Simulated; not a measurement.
Isolated molecules relaxed with PBE0-D4/def2-TZVP; ΔE leaves out vibrations. CCSD(T)/CBS is the MP2 limit (def2-TZVPP, def2-QZVPP) plus CCSD(T) − MP2 in def2-TZVPP, frozen cores. This one scheme is used for every species. DFT in def2-TZVPP. B3LYP here is the variant with VWN-RPA as its local correlation; programs differ in this. For Ge outer-core shells are correlated without core-valence functions, which leaves a few kJ/mol of doubt a bond. Scalar relativity is left out up to krypton. Each species was taken in one conformer, which may not be the lowest.

`C[NH][GeH2][CH3]` + `C[SiH2]O` → `C[SiH2][O][GeH2][CH3]` + CH₃NH₂  (ligand exchange at a Ge–N bond)

```csv
level,ΔE (kcal/mol),difference from CCSD(T)/CBS
r2SCAN-D4,-10.9,-0.4
ωB97X-V,-11.1,-0.6
ωB97M-V,-10.7,-0.2
PBE0,-9.9,0.6
B3LYP,-10.9,-0.4
HF/def2-TZVPP,-13.4,-2.9
HF/def2-QZVPP,-13.7,-3.2
MP2/def2-QZVPP,-10.3,0.2
HF/CBS(def2),-13.8,-3.3
CCSD/CBS(def2),-10.8,-0.3
CCSD(T)/CBS,-10.5,0
```

Largest T1 diagnostic among the species: 0.011.

In def2-TZVPP, CCSD(T) changes the Hartree–Fock value by +2.6 kcal/mol (the triples alone add +0.3 kcal/mol) and MP2 changes it by +3.1 kcal/mol.

CCSD(T)/CBS has its own doubt, a few kJ/mol and more with outer-core shells, so smaller differences from it don't rank the levels.

Wall times of runs on species here (7 to 15 atoms): PBE0-D4/def2-TZVPP single point (4 runs), 1.1 to 6 s each on 2 to 4 threads, plus one NVIDIA H100 GPU for one of the runs; PBE0-D4/def2-TZVP vibrational analysis (3 runs), 25 s to 3.3 min each on 2 to 4 threads. They ran on AMD EPYC 7R13 or Arm Neoverse V1 (where recorded). Some hosts and some GPUs were shared, so the times are rough. The program was a development build.
